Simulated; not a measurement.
Question: At25+, 60 electrons, occupied as [Kr] 4d10 4f14 (the NIST ground configuration). Calculated with a radial shooting solver on a logarithmic mesh with Libxc functionals: scalar-relativistic Kohn-Sham, PBE, spin-polarised, spherical densities, finite nucleus; Fermi nuclear charge, rms radius 5.5391 fm. Some entries of the table are withheld. Estimate them.

orbital,occ.,eigenvalue (eV),r(max) (bohr),<r> (bohr)
1s,2,-96535.57,0.009302,0.01529
2s,2,-18045.41,0.05432,0.06429
2p,6,-15454.85,(1),0.05880
3s,2,-4888.414,0.1532,0.1657
3p,6,(2),0.1540,0.1682
3d,10,-3436.540,0.1255,0.1525
4s,2,-1628.628,0.3423,0.3607
4p,6,-1385.218,0.3617,0.3840
4d,10,-1114.209,0.3653,0.3980
4f,14,-817.7779,0.3214,(3)

Answer: 
(1) 2p r(max) (bohr): 0.04554
(2) 3p eigenvalue (eV): -4152.511
(3) 4f <r> (bohr): 0.3966

The run behind this took 0.28 s of wall time on one thread (processor not recorded).
